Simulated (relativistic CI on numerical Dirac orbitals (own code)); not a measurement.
**Calculated levels, Th LXXXVII**

These numbers are calculated, not measured: Dirac-Coulomb-Breit CI, KLI orbitals optimised for each configuration, a model potential for QED, unscaled Slater integrals (own radial code, finite nucleus).

CI space (outside the closed core 1s2): 2s2, 2s.2p, 2p2, 2p.3s, 2p.3p, 2s.3s, 2s.3p, 2s.3d, 2s.4s, 2s.4p, 2s.4d, 2s.4f, 3s2, 3s.3p, 3p2. Levels of other configurations are missing.

```
No.  Configuration  Term  J   E (eV)    %  jj configuration (%)
  1            2s2    1S  0      0.0   99           closed (99)
  2          2s.2p   3P°  0    250.9  100        2s 2p1/2 (100)
  3          2s.2p   3P°  1    290.8   69        2s 2p1/2 (100)
  4            2p2    3P  0    687.9   67          2p1/2^2 (99)
  5          2s.2p   3P°  2   3956.9  100        2s 2p3/2 (100)
  6          2s.2p   1P°  1   4075.7   69        2s 2p3/2 (100)
  7            2p2    3P  1   4334.5  100     2p1/2 2p3/2 (100)
  8            2p2    1D  2   4351.3   66     2p1/2 2p3/2 (100)
  9            2p2    3P  2   8061.1   66         2p3/2^2 (100)
 10            2p2    1S  0   8150.5   67         2p3/2^2 (100)
 11          2s.3s    3S  1  17559.1  100           2s 3s (100)
 12          2s.3s    1S  0  17608.4   99            2s 3s (99)
 13          2s.3p   3P°  1  17670.3   66         2s 3p1/2 (99)
 14          2s.3p   3P°  0  17672.4  100        2s 3p1/2 (100)
 15          2p.3s   3P°  0  17862.0  100        2p1/2 3s (100)
 16          2p.3s   3P°  1  17865.2   66         2p1/2 3s (99)
 17          2p.3p    3D  1  17927.4   74     2p1/2 3p1/2 (100)
 18          2p.3p    3P  0  18006.4   67      2p1/2 3p1/2 (99)
 19          2s.3p   3P°  2  18770.9  100        2s 3p3/2 (100)
 20          2s.3p   1P°  1  18780.2   67        2s 3p3/2 (100)
 21          2s.3d    3D  1  18811.4  100        2s 3d3/2 (100)
 22          2s.3d    3D  2  18816.6   65        2s 3d3/2 (100)
 23          2p.3p    3D  2  19055.4   47      2p1/2 3p3/2 (92)
 24          2p.3p    3P  1  19060.2   49     2p1/2 3p3/2 (100)
 25          2s.3d    3D  3  19086.2  100        2s 3d5/2 (100)
 26          2s.3d    1D  2  19111.7   59         2s 3d5/2 (92)
 27          2p.3s   3P°  2  21608.3  100        2p3/2 3s (100)
 28          2p.3s   1P°  1  21621.1   67        2p3/2 3s (100)
 29          2p.3p    3P  1  21705.4   51     2p3/2 3p1/2 (100)
 30          2p.3p    3D  2  21705.6   49     2p3/2 3p1/2 (100)
 31          2p.3p    3D  3  22785.0  100     2p3/2 3p3/2 (100)
 32          2p.3p    1P  1  22786.5   55     2p3/2 3p3/2 (100)
 33          2p.3p    3P  2  22827.3   66     2p3/2 3p3/2 (100)
 34          2p.3p    1S  0  22864.6   67     2p3/2 3p3/2 (100)
 35          2s.4s    3S  1  23507.8  100           2s 4s (100)
 36          2s.4s    1S  0  23526.0  100           2s 4s (100)
 37          2s.4p   3P°  1  23551.0   67        2s 4p1/2 (100)
 38          2s.4p   3P°  0  23551.5  100        2s 4p1/2 (100)
 39          2s.4p   3P°  2  24008.8  100        2s 4p3/2 (100)
 40          2s.4p   1P°  1  24011.8   67        2s 4p3/2 (100)
 41          2s.4d    3D  1  24024.8  100        2s 4d3/2 (100)
 42          2s.4d    3D  2  24026.9   64        2s 4d3/2 (100)
 43          2s.4d    3D  3  24142.2  100        2s 4d5/2 (100)
 44          2s.4d    1D  2  24149.6   64        2s 4d5/2 (100)
 45          2s.4f   3F°  3  24152.0   58        2s 4f5/2 (100)
```

Energies count from the lowest computed level; ° marks odd parity. Filled j subshells are mostly left out of the jj labels.

The mean weight of the leading LS term, summed over parents, in these 45 levels is 79 %, and that of the leading jj configuration (from the same eigenvectors) 99 %, so jj coupling describes them better and the LS labels are nominal.

At this charge energies of transitions that change n are usually good to better than 1 %, and those within a shell (Δn = 0) to a few per cent.

LS names give the leading component of a level, which can be under half, so a name can repeat, a term be missing and a line seem to break the LS rules.

The calculation behind this took 0.35 s of wall time on one thread (processor not recorded).
